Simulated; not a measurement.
Results at the PBE0-D4/def2-TZVP geometry: HOMO–LUMO gap (PBE0/def2-TZVPP) 7.63 eV; HOMO energy (B3LYP/def2-TZVPP) -6.83 eV; size of the dipole moment (ωB97M-V/def2-TZVPP) 0.50 D.

Problem. Which molecule gave them?
A. `C1=C[SiH2]O1`
B. `CC1CCCCC1`
C. `C=C(C)C(C)(C)C`
D. `C[C@@H]1CCC[C@@H]1C`

Solution. C. The others give `C[C@@H]1CCC[C@@H]1C`: 9.45, -8.25, 0.15; `CC1CCCCC1`: 9.43, -8.02, 0.12; `C1=C[SiH2]O1`: 6.78, -6.80, 1.16.

B3LYP here is the variant with VWN-RPA as its local correlation; programs differ in this.

Wall-clock time of a run on species here: PBE0-D4/def2-TZVP vibrational analysis, 1.7 min. It ran on 2 threads of Arm Neoverse V1. Shared host; development build.
